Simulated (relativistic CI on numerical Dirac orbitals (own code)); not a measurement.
Bh17+: q coefficients and field-shift factors

Calculated at this level of theory: Dirac-Coulomb-Breit CI, separate exchange-only KLI orbitals for each configuration, derivatives by finite differences, unscaled Slater integrals, QED left out (own radial code, finite nucleus).

Configurations in the expansion (outside the closed core [Xe] 4f14 5d10 6p6): 5f4 6s2, 5f6, 5f5 6s, 5f3 6s2 7s, 5f2 6s2 7s2. Levels of other configurations are missing.

With x = (α/α₀)² − 1 an excitation energy changes as ω = ω₀ + qx; K = 2q/ω₀ is the relative enhancement. Terms are leading LS components, so labels can repeat. The field-shift factor is F = δν/δ⟨r²⟩ for the transition from the lowest level.

Lowest level 5f4 6s2 5I_4.

| Level | ω₀ (cm⁻¹) | q (cm⁻¹) | F (GHz/fm²) |
| --- | --- | --- | --- |
| 5f4 6s2 3F_2 | 21448.9 | -4842 | 1.33 |
| 5f4 6s2 5I_5 | 30537.1 | 34320 | 16.2 |
| 5f4 6s2 5I_4 | 44829.5 | 27730 | 16 |
| 5f4 6s2 5I_6 | 46185.6 | 39300 | 20.3 |
| 5f4 6s2 5F_1 | 46969.2 | 31250 | 17.5 |
| 5f4 6s2 3K_7 | 52093.1 | 34810 | 19.7 |
| 5f4 6s2 3G_3 | 53195.6 | 31220 | 18.3 |
| 5f4 6s2 5G_2 | 54414.2 | 30690 | 18.4 |
| 5f4 6s2 3M_8 | 55837.5 | 31990 | 19.3 |
| 5f4 6s2 5G_3 | 56688.1 | 31130 | 18.7 |
| 5f4 6s2 5S_2 | 60016.5 | 34490 | 20.3 |
| 5f4 6s2 3P_0 | 60509.0 | -1554 | 5.28 |
| 5f4 6s2 3G_5 | 67787.4 | 35400 | 21.9 |

At this charge energies of transitions that change n are usually good to better than 1 %, and those within a shell (Δn = 0) to a few per cent. Terms inside the open d or f shell come out 10 to 20 % too wide with unscaled integrals.

Problem. Which transition from the lowest level has the largest |K|?

Solution. 5f4 6s2 5I_5 at 30537.1 cm⁻¹, K = 2.25.
